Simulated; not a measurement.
Compare A (`C[C@@H]1CCC[C@H](C)C1`) with its isomer B (`C[C@H]1CC[C@@H](C)CC1`).

Program: an electronic-structure code. Geometries: PBE0-D4/def2-TZVP. ΔE: electronic, gas phase. CCSD(T)/CBS adds triple-zeta CCSD(T) − MP2 to the extrapolated MP2 energy (def2 sets, frozen cores). DFT in def2-TZVPP. B3LYP here is the variant with VWN-RPA as its local correlation; programs differ in this.

Question: Which isomer does CCSD(T)/CBS put lower? Give the gap. (An estimate is asked.)

Answer: Computed: A, by 7.1 kJ/mol.

Question: Give E(B) − E(A) in kJ/mol with B2PLYP, r2SCAN-D4, B3LYP-D4, PBE-D4, HF/def2-TZVPP, ωB97M-V, PBE0-D4. (Estimate.)

Answer: The calculation gave: B2PLYP 8.4, r2SCAN-D4 8.0, B3LYP-D4 6.6, PBE-D4 7.1, HF/def2-TZVPP 10.4, ωB97M-V 6.8, PBE0-D4 7.1. None reverses the order clearly.

Largest T1 diagnostic: 0.009.

In def2-TZVPP, CCSD(T) changes the Hartree–Fock value by −3.6 kJ/mol (the triples alone add −0.4 kJ/mol) and MP2 changes it by −3.8 kJ/mol.

Wall-clock times of runs on species here (24 atoms): r2SCAN-D4/def2-TZVPP single point (2 runs), 4.1 to 8 s each; CCSD(T)/def2-TZVPP single point (2 runs), 27 to 65 s each. They ran on one NVIDIA H100 GPU, with 4 threads of AMD EPYC 7R13. The hosts and some GPUs were shared, and the program was a development build.
